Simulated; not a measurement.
Reactions of F$_{2}$H$_{2}$Si, SMILES `F[SiH2]F`.

Computed with an electronic-structure code on PBE0-D4/def2-TZVP structures; ΔE is electronic, products minus reactants. CCSD(T)/CBS is the MP2 limit (def2-TZVPP, def2-QZVPP) plus CCSD(T) − MP2 in def2-TZVPP, frozen cores. This one scheme is used for every species. Each species was taken in one conformer, which may not be the lowest.

| reaction | CCSD(T)/CBS(def2) (eV) |
| --- | --- |
| `F[SiH2]F` + `O=C([SiH3])OCO` → `O=C([SiH3])[SiH](F)F` + `OCO` | 0.73 |
| `F[SiH2]F` + CH₃NH₂ → `CN[SiH2]F` + H–F | 0.77 |
| `F[SiH2]F` + `C[SiH2]N[SiH3]` → `C[SiH2]N[SiH2]F` + `F[SiH3]` | ? |
| `F[SiH2]F` + `N[SiH](O)O` → `O[SiH](O)N[SiH2]F` + H–F | 0.72 |

Task: Fill in the missing values. (An estimate is asked.)

Result: the program gave: `F[SiH2]F` + `C[SiH2]N[SiH3]` → `C[SiH2]N[SiH2]F` + `F[SiH3]`: -0.05 eV.

Largest T1 diagnostic: 0.015, for `O=C([SiH3])OCO`.

Wall times of runs on species here: PBE0-D4/def2-TZVP vibrational analysis (8 runs), 1.2 s to 3.7 min each. They ran on 2 to 4 threads of various AMD EPYC, Arm Neoverse and Intel Xeon processors (where recorded). Some shared hosts; development build.
